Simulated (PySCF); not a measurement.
## How methods differ on the ionisation energy of Bk⁵⁶⁺

Bk⁵⁶⁺ [Kr] 4d5 (6S) → Bk⁵⁷⁺ [Kr] 4d4 (5D), as a difference of total energies. Computed with PySCF 2.14 in an even-tempered Gaussian basis (18 s from 8 bohr⁻², ratio 2.5; 14 p from 10 bohr⁻², ratio 2.5; 8 d from 10 bohr⁻², ratio 2.5; 4 f from 46 bohr⁻², ratio 2.7; 3 g from 69 bohr⁻², ratio 2.7), with the spin-free X2C one-electron Hamiltonian (Gaussian nucleus). The calculations carry no spin-orbit coupling.

```json
{"method": "UHF", "ionisation energy (eV)": "3515.4"}
{"method": "BP86", "ionisation energy (eV)": "3514.8"}
{"method": "PW91", "ionisation energy (eV)": "3514.9"}
```

Spin-orbit coupling is strong in these open shells (close to jj coupling). The scalar numbers leave it out and a first-order estimate fails, so it can dominate the gap to the real levels.

Breit and QED terms and the two-electron picture change are absent.

For comparison: 3469 ± 5 eV (theoretical estimate listed by NIST; NIST Atomic Spectra Database, ionization energies).
